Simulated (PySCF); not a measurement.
H₄Cl₃NSi₂ (SMILES [SiH3]N[Si](Cl)(Cl)Cl), singlet, at a GFN2-xTB geometry.

Here is a job for PySCF.
```python
from pyscf import gto, scf, dft

mol = gto.Mole()
mol.atom = '''
    Si   -2.464019    0.065930    1.167702
    N    -0.902186    0.759336    0.786911
    Si    0.378901    0.083687   -0.134239
    Cl    0.985022   -1.647111    0.693563
    Cl    1.882024    1.425475   -0.144782
    Cl   -0.233015   -0.297572   -2.014143
    H    -2.241738   -1.191808    1.878365
    H    -3.187181   -0.166099   -0.082042
    H    -3.096142    1.084134    2.001904
    H    -0.746504    1.690332    1.136071
'''
mol.basis = 'sto-3g'
mol.charge = 0
mol.spin = 0
mol.verbose = 4
mol.max_memory = 1800
mol.build()

mf = dft.RKS(mol)
mf.xc = 'r2scan'
mf = mf.density_fit(auxbasis='def2-universal-jkfit')
mf.kernel()
```

**Question.** What is the computed dipole moment (DF-R2SCAN/STO-3G (PySCF))?

**Answer.** 3.44 D

**Question.** Estimate the nuclear repulsion energy that DF-R2SCAN/STO-3G returns for this input.

**Answer.** 635.5101 Eh

**Question.** What Mulliken (on the basis functions themselves) charges in atom order does DF-R2SCAN/STO-3G give?

**Answer.** Si1 0.68, N2 -0.65, Si3 1.02, Cl4 -0.30, Cl5 -0.30, Cl6 -0.30, H7 -0.12, H8 -0.12, H9 -0.11, H10 0.20
